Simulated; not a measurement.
A set of 12 reactions (redistribution), with CCSD(T)/CBS values in kJ/mol:

| reaction | ΔE |
| --- | --- |
| `N=C(N)BF` + `N#C[SiH2]Cl` → `N#CBF` + `N=C(N)[SiH2]Cl` | 12.9 |
| `F[BH][GaH][F]` + `O=CO[SiH3]` → `O=CBF` + `[F][GaH][O][SiH3]` | -66.8 |
| `CB/N=[CH]\[GaH2]` + `[CH3][Al]([F])[SiH2]F` → `C[BH][Al]([CH3])[F]` + `F[SiH2]/N=[CH]/[GaH2]` | 39.2 |
| `FBN[CH2][SnH3]` + `CN([SiH3])[SiH3]` → `FBN([SiH3])[SiH3]` + `CN[CH2][SnH3]` | 1.2 |
| `B[SiH](F)[SeH]` + `C[O][Al]([Cl])[Cl]` → `B[O][Al]([Cl])[Cl]` + `C[SiH](F)[SeH]` | -258.1 |
| `[NH2][Al]([F])[PH2]` + `CO[SiH2]SC` → `C[S][Al]([NH2])[F]` + `CO[SiH2]P` | -3.3 |
| `C[Se][SiH](F)Cl` + `[NH2][SnH2][OH]` → `C[Se][SiH](O)F` + `[NH2][SnH2][Cl]` | -92.8 |
| `N[SiH](O)[Si](N)(F)F` + `N[SiH2]S[SiH3]` → `N[Si](F)(F)[SiH3]` + `N[SiH2]S[SiH](N)O` | -36.5 |
| `NC[SiH2][SiH2]Cl` + `[SiH3][NH][SnH3]` → `[SiH3]N[SiH2][SiH2]Cl` + `N[CH2][SnH3]` | -30.4 |
| `[F][Sn][Cl]` + `COB(O)C(C)C` → `C[CH](C)[Sn][Cl]` + `COB(O)F` | -3.1 |
| `C#C[SiH](O)F` + `[CH3][Ti]([F])([F])[F]` → `C[SiH](O)F` + `C#[C][Ti]([F])([F])[F]` | -2.7 |
| `O[SiH2][AlH][SiH3]` + `C#[C][Ti]([OH])([F])[F]` → `C#C[SiH2][AlH][SiH3]` + `[OH][Ti]([OH])([F])[F]` | -74.1 |

Computed with an electronic-structure code on PBE0-D4/def2-TZVP structures; ΔE is electronic, products minus reactants. CBS: MP2 limit from def2 TZ/QZ plus the TZ coupled-cluster correction, frozen cores. This one scheme is used for every species. Double bonds are as drawn, so ΔE can hold a change between cis and trans. DFT in def2-TZVPP. B3LYP here is the variant with VWN-RPA as its local correlation; programs differ in this. Elements past krypton have def2 core potentials. For Ga, Se, Sn, Ti outer-core shells are correlated without core-valence functions, which leaves a few kJ/mol of doubt a bond. Scalar relativity is left out up to krypton. Each species was taken in one conformer, which may not be the lowest. Close contacts that the SMILES don't draw, and that count in the energies: H···Ga 2.00 Å in `CB/N=[CH]\[GaH2]`; Ga···N 2.25 Å in `F[SiH2]/N=[CH]/[GaH2]`; Se···B 2.25 Å in `B[SiH](F)[SeH]`.

Question: Give the mean, mean absolute and largest difference (level minus CCSD(T)/CBS, kJ/mol) for: PBE-D4, B3LYP-D4, B2PLYP, PBE, r2SCAN, PBE0, B3LYP, MP2/def2-TZVPP, SCS-MP2/def2-TZVPP, CCSD(T)/def2-TZVPP, HF/def2-QZVPP, MP2/def2-QZVPP, HF/CBS(def2), MP2/CBS(def2). (Estimate.)

Answer: The calculation gave: 
```
             level  mean  mean absolute  largest
            PBE-D4   5.3           13.1     40.6
          B3LYP-D4   1.0            4.5     12.0
            B2PLYP   0.1            2.9     -8.7
               PBE   6.3           12.4     39.3
            r2SCAN   0.6            8.1    -23.5
              PBE0   3.2            8.0     22.7
             B3LYP   2.7            5.4     12.5
    MP2/def2-TZVPP  -3.1            3.3     -9.9
SCS-MP2/def2-TZVPP  -1.8            3.5    -10.1
CCSD(T)/def2-TZVPP  -1.3            2.5     -8.4
     HF/def2-QZVPP  -3.6           13.9    -53.8
    MP2/def2-QZVPP  -2.3            2.6     -7.6
      HF/CBS(def2)  -3.5           14.0    -54.1
     MP2/CBS(def2)  -1.8            2.4     -8.1
```

The largest T1 diagnostic in the set is 0.023, for `[OH][Ti]([OH])([F])[F]` (customary mark 0.02).

CCSD(T)/CBS is a level of theory with its own doubt, and the functionals carry their triple-zeta basis error, so these figures describe this set and don't rank the functionals.

Wall times of runs on species here (3 to 18 atoms): PBE-D4/def2-TZVPP single point (48 runs), 1.1 to 39 s each on 2 to 8 threads, plus one NVIDIA H100 GPU for 4 of the runs; PBE0-D4/def2-TZVPP single point (48 runs), 1 to 15 s each on 2 to 8 threads, plus one NVIDIA H100 GPU for 4 of the runs; CCSD(T)/def2-QZVPP single point (2 runs), 5.5 to 6.5 s each on one NVIDIA H100 GPU, with 2 threads; MP2/def2-QZVPP single point (46 runs), 4.7 to 62 s each on 2 to 8 threads, plus one NVIDIA H100 GPU for 4 of the runs; CCSD(T)/def2-TZVPP single point (48 runs), 2.3 s to 12 min each on 2 to 8 threads, plus one NVIDIA H100 GPU for 7 of the runs; PBE0-D4/def2-TZVP vibrational analysis (34 runs), 23 s to 5.1 min each on 2 to 8 threads, plus one NVIDIA H100 GPU for 3 of the runs. They ran on various AMD EPYC, Arm Neoverse and Intel Xeon processors (where recorded). Some hosts and some GPUs were shared with other jobs. The program was a development build.
